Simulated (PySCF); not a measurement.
## Orbital levels and atomic charges

System: C20H40S2Si19 (nanocrystal SiC surface).

Cartesian coordinates (Å):
```
  1 C    -3.1232    0.1812   -2.9202
  2 C    -3.1078    0.1565    2.2406
  3 Si   -3.1269    0.1304    0.3366
  4 C    -3.0871    1.9018   -0.3520
  5 Si   -3.1463    1.9526   -2.2498
  6 Si   -3.1183    1.9108    2.9435
  7 C     3.0700    0.1804   -2.9268
  8 C    -0.0278    0.1517   -2.8446
  9 C     1.5354   -0.7734   -0.3458
 10 Si    1.5457   -0.7480   -2.2612
 11 C     1.5089   -2.5266   -2.9457
 12 C    -1.5948   -0.7741   -0.3383
 13 Si   -1.5987   -0.7478   -2.2541
 14 C    -1.5606   -2.5253   -2.9436
 15 C    -0.0437   -3.3835   -0.4038
 16 Si   -0.0241   -3.4341   -2.3158
 17 C     3.0533    0.1466    2.2326
 18 Si    3.0788    0.1171    0.3266
 19 C    -0.0324    0.1201    2.2446
 20 Si   -0.0285    0.1359    0.3131
 21 Si    1.5238   -0.7511    2.8906
 22 C     1.4449   -2.5425    2.2310
 23 Si    1.5199   -2.5530    0.3169
 24 Si   -1.5830   -0.7563    2.8988
 25 C    -1.5436   -2.5465    2.2557
 26 Si   -1.5866   -2.5443    0.3523
 27 Si   -0.0443   -3.3837    3.0554
 28 C     1.5450    2.8092   -2.9123
 29 C     3.0400    1.8930   -0.3553
 30 Si    3.0988    1.9494   -2.2518
 31 C    -1.5927    2.8102   -2.9127
 32 C    -0.0236    1.9463   -0.3280
 33 Si   -0.0237    1.9590   -2.2419
 34 C     1.5424    2.7594    2.2560
 35 Si    1.5307    2.8096    0.3491
 36 Si    3.0793    1.8985    2.9426
 37 C    -1.5797    2.7664    2.2573
 38 Si   -1.5729    2.8157    0.3504
 39 Si   -0.0192    1.8991    2.9041
 40 H    -3.1086    0.1940   -4.0066
 41 H    -4.0325   -0.3351   -2.6295
 42 H    -3.9975   -0.3581    2.5983
 43 H    -4.3719   -0.5764   -0.0888
 44 H    -3.9733    2.4101    0.0222
 45 H    -4.3667    2.6634   -2.7155
 46 H    -4.3538    2.6334    2.5683
 47 H    -3.1002    1.8899    4.4200
 48 H     3.0542    0.1954   -4.0131
 49 H     3.9781   -0.3393   -2.6381
 50 H    -0.0304    0.1581   -3.9337
 51 H     1.5024   -2.5119   -4.0318
 52 H     2.4074   -3.0587   -2.6494
 53 H    -2.4608   -3.0570   -2.6511
 54 H    -1.5530   -2.5069   -4.0295
 55 H    -0.0297   -4.8414   -2.7830
 56 H     3.9355   -0.3816    2.5888
 57 H     4.3210   -0.5853   -0.1037
 58 H     1.5587   -0.8029    4.3758
 59 H     2.7214   -3.3309   -0.0846
 60 H    -1.6250   -0.7699    4.3873
 61 H    -2.4305   -3.0618    2.6186
 62 H    -2.7792   -3.3339   -0.0873
 63 H     0.0018   -3.0889    4.5025
 64 H    -0.0110   -4.8505    2.9738
 65 H     1.5515    3.8552   -2.6230
 66 H     1.5448    2.7898   -3.9987
 67 H     3.9276    2.3978    0.0202
 68 H     4.3180    2.6609   -2.7170
 69 H    -1.5983    3.8567   -2.6251
 70 H    -1.5932    2.7892   -3.9992
 71 H     1.5379    3.7850    2.6207
 72 H     1.5579    4.2441   -0.0654
 73 H     4.3169    2.6155    2.5661
 74 H     3.0518    1.8788    4.4184
 75 H    -1.5719    3.7923    2.6210
 76 H    -1.6043    4.2495   -0.0662
 77 H    -0.0176    1.9086    4.3941
 78 S     2.9588   -3.3720    2.8849
 79 H     2.6832   -4.6018    2.4369
 80 S    -0.0019   -5.1450    0.1514
 81 H    -1.2450   -5.4691   -0.2232
```

Method: PBE0/6-31G*, gas phase, PySCF, fitting set def2-universal-JFIT up to Ne and JKFIT beyond, grid level 1.

Q: Give the orbital energies near the gap.

A: 
```tsv
orbital	eV
HOMO-4	-7.11
HOMO-3	-6.87
HOMO-2	-6.85
HOMO-1	-6.44
HOMO	-6.20
LUMO	-0.24
LUMO+1	-0.04
LUMO+2	0.02
LUMO+3	0.08
```

Q: Give the partial charges of the non-hydrogen atoms.

A: 
| atom | Mulliken | IAO | Hirshfeld |
| --- | --- | --- | --- |
| C1 | -0.79 | -0.82 | -0.24 |
| C2 | -0.80 | -0.92 | -0.28 |
| Si3 | 0.65 | 0.87 | 0.31 |
| C4 | -0.83 | -0.93 | -0.28 |
| Si5 | 0.66 | 0.90 | 0.32 |
| Si6 | 0.46 | 0.74 | 0.29 |
| C7 | -0.79 | -0.82 | -0.24 |
| C8 | -0.78 | -0.92 | -0.28 |
| C9 | -0.81 | -1.00 | -0.31 |
| Si10 | 0.79 | 1.02 | 0.33 |
| C11 | -0.79 | -0.82 | -0.24 |
| C12 | -0.81 | -1.01 | -0.31 |
| Si13 | 0.80 | 1.02 | 0.33 |
| C14 | -0.78 | -0.82 | -0.24 |
| C15 | -0.78 | -0.83 | -0.24 |
| Si16 | 0.66 | 0.90 | 0.30 |
| C17 | -0.81 | -0.92 | -0.27 |
| Si18 | 0.66 | 0.87 | 0.31 |
| C19 | -0.77 | -1.01 | -0.31 |
| Si20 | 0.73 | 0.96 | 0.32 |
| Si21 | 0.59 | 0.87 | 0.29 |
| C22 | -0.76 | -0.82 | -0.23 |
| Si23 | 0.67 | 0.86 | 0.28 |
| Si24 | 0.58 | 0.88 | 0.30 |
| C25 | -0.79 | -0.92 | -0.27 |
| Si26 | 0.64 | 0.86 | 0.29 |
| Si27 | 0.47 | 0.73 | 0.26 |
| C28 | -0.79 | -0.82 | -0.24 |
| C29 | -0.83 | -0.93 | -0.28 |
| Si30 | 0.66 | 0.90 | 0.32 |
| C31 | -0.79 | -0.82 | -0.24 |
| C32 | -0.81 | -1.01 | -0.31 |
| Si33 | 0.80 | 1.02 | 0.33 |
| C34 | -0.80 | -0.92 | -0.28 |
| Si35 | 0.65 | 0.87 | 0.31 |
| Si36 | 0.46 | 0.74 | 0.29 |
| C37 | -0.80 | -0.92 | -0.27 |
| Si38 | 0.65 | 0.87 | 0.31 |
| Si39 | 0.58 | 0.87 | 0.30 |
| S78 | -0.06 | -0.05 | -0.05 |
| S80 | -0.05 | -0.05 | -0.02 |

Run time: the PySCF run behind this (81 atoms in its input) took 3.8 min of wall time on 8 threads of Intel Xeon 6975P-C, with a peak memory of 7.4 GiB. The host was shared with other jobs, which can slow a run.
